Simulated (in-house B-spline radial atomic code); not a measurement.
# The radium ion Ra⁴⁺: [Kr] (4d3/2)4 (4d5/2)5 4f14 5s2 5p6 5d10 6s2 6p5 (with a hole in an inner shell)

All numbers are computed (Dirac-Hartree-Fock, average of the jj configuration; Fermi nucleus of rms radius 5.7211 fm) with a radial B-spline atomic code at the basis-set limit, not measured.

Screening seen three ways: the hydrogenic charge with the same mean radius, Z_r = [3n² - l(l+1)]/(2<r>), the one with the same energy, Z_e = n√(-2ε), and Slater's rules. Values are occupation-weighted means over j. An effective charge above Z reflects the relativistic contraction of the inner shells.

| shell | electrons | ε (eV) | <r> (bohr) | Z_r | Z_e | Slater |
| --- | --- | --- | --- | --- | --- | --- |
| 1s | 2 | -104720 | 0.01457 | 102.98 | 87.73 | 87.70 |
| 2s | 2 | -19464 | 0.06043 | 99.29 | 75.65 | 83.85 |
| 2p | 6 | -16662 | 0.05571 | 89.75 | 69.99 | 83.85 |
| 3s | 2 | -4958 | 0.157 | 86.01 | 57.27 | 76.75 |
| 3p | 6 | -4146.6 | 0.1596 | 78.34 | 52.37 | 76.75 |
| 3d | 10 | -3282.4 | 0.1464 | 71.71 | 46.60 | 66.85 |
| 4s | 2 | -1304.8 | 0.3426 | 70.06 | 39.17 | 60.25 |
| 4p | 6 | -1029.9 | 0.3645 | 63.09 | 34.80 | 60.25 |
| 4d | 9 | -707.06 | 0.3818 | 55.00 | 28.84 | 49.20 |
| 4f | 14 | -364.92 | 0.3829 | 47.01 | 20.72 | 38.45 |
| 5s | 2 | -322.55 | 0.7282 | 51.50 | 24.34 | 31.20 |
| 5p | 6 | -235.19 | 0.8116 | 44.97 | 20.79 | 31.20 |
| 5d | 10 | -126.69 | 0.9641 | 35.79 | 15.26 | 17.85 |
| 6s | 2 | -81.648 | 1.609 | 33.55 | 14.70 | 11.60 |
| 6p | 5 | -57.923 | 1.883 | 28.15 | 12.38 | 11.60 |

The least bound orbital is 6p3/2 at -55.35 eV, and it is also the most diffuse (<r> = 1.941 bohr). The part-filled 4d shell lies below the filled 6s shell in orbital energy.

For the 1s electron the small component carries 11.5 % of the norm, the zero-frequency Breit interaction raises the level by 437.7 eV, self-energy by 293 eV, and vacuum polarisation lowers it by 68.55 eV.

The density falls to 0.001 bohr⁻³ at 3.563 bohr; Σ<r²> = 47.368 bohr² gives, by the non-relativistic formula and without the paramagnetism of open shells, a Langevin diamagnetic susceptibility of -37.51×10⁻⁶ cm³/mol.

Run time: the run behind this took 1.6 s of wall time on one thread (processor not recorded).
